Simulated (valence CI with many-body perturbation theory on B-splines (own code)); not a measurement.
# Energy levels of Mt44+

Calculated by relativistic CI+MBPT: five valence electrons over a frozen Dirac-Fock core [Kr] 4d10 4f14, a basis of 9 s, 9 p, 8 d, 6 f, 3 g, 1 h functions for each j, with the one-electron correlation potential Σ1, the two-electron term Σ2, the three-electron term Σ3, Breit, model QED; selected CI, second order for the rest, scaled by the run's own slope (own B-spline code, finite nucleus).

The last digits are not significant, and no measured levels were compared; by estimate large intervals hold to a few tenths of a per cent, small ones and those within an open d or f shell to about a per cent. The list stops below the first excitations out of the core. The start configuration was taken from a lighter ion of the sequence.

Levels 1 to 9 of 9, with energies above the lowest level, (5s^2 5p1/2^2 5p3/2) J=3/2. "Leading %" is the weight of the configuration and term that name the level; weights of strongly mixed levels are sums over their largest components and can fall short, so below about 35 % the name and the second component can differ from the true leading terms, or belong to a minority configuration. In the jj column 3d3/2^4 stands for four electrons in 3d with j = 3/2. Lifetimes count E1, E2, E3, M1 and M2 decay at the calculated energies, and are blank where another channel may lead or the interval is too uncertain; long ones can be off by a factor of two.

```tsv
No.	Configuration	Term	J	E (cm⁻¹)	Leading %	Leading jj	Second component	Lifetime
1	5s2.5p3	2P°	3/2	0	49	5s^2 5p1/2^2 5p3/2 (100 %)	27 % 5s2.5p3 2D°	
2	5s2.5p2.5d	2D	3/2	1288200	42	5s^2 5p1/2^2 5d3/2 (100 %)	33 % 5s2.5p2.5d 4F	19.4 ps
3	5s2.5p2.5d	2D	5/2	1641300	35	5s^2 5p1/2^2 5d5/2 (99 %)	19 % 5s2.5p2.5d 4D	1.43 ps
4	5s2.5p3	4S°	3/2	1750000	55	5s^2 5p1/2 5p3/2^2 (100 %)	44 % 5s2.5p3 2D°	10.6 ns
5	5s2.5p3	2D°	5/2	1784000	100	5s^2 5p1/2 5p3/2^2 (100 %)		20.1 ns
6	5s2.5p3	2P°	1/2	1831200	99	5s^2 5p1/2 5p3/2^2 (99 %)		13.6 ns
7	5s.5p4	4P	5/2	2603800	68	5s 5p1/2^2 5p3/2^2 (97 %)	30 % 5s.5p4 2D	1.56 ps
8	5s.5p4	2S	1/2	2705400	63	5s 5p1/2^2 5p3/2^2 (96 %)	24 % 5s.5p4 4P	662 fs
9	5s.5p4	2P	3/2	2712500	48	5s 5p1/2^2 5p3/2^2 (94 %)	33 % 5s.5p4 2D	324 fs
```

The ionisation energy to 5s2.5p2 3P_0 of the next ion comes out as 1776.5 eV. All 9 levels together are meant to be complete up to 2784000 cm⁻¹.

Time and hardware: the run behind this needed 99 s on one thread of Arm Neoverse V2. The host was shared, so the time is rough.
